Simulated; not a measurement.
Values are calculated unless marked as measured or tabulated.
Correlation energies from several functionals, in hartree. Species: B3+ [He]; S4+ [Ne] 3s2; Cu+ [Ar] 3d10. Code: a radial shooting solver on a logarithmic mesh with Libxc functionals. Model: non-relativistic Kohn-Sham, r2SCAN, spin-polarised, spherical densities, point nucleus; meta-GGA in the generalised Kohn-Sham scheme. Every spin shell is full or empty, so the densities are truly spherical. Functionals are evaluated on that one density, not self-consistently.

functional        B3+       S4+      Cu+
PW92         -0.16270   -1.0300  -2.5158
PZ           -0.16201   -1.0281  -2.5112
PBEsol      -0.059620  -0.53354  -1.5212
P86         -0.052971  -0.51995  -1.5046
AM05         -0.14183  -0.92846  -2.3165
OP (B88)    -0.069307  -0.50239  -1.3077
TPSS        -0.047511  -0.45370  -1.3322
revTPSS     -0.049886  -0.46503  -1.3531
B95         -0.060327  -0.55464  -1.5870

Timing: 3 timed runs behind this needed 0.07 to 0.15 s of wall time each, on one thread (processor not recorded).
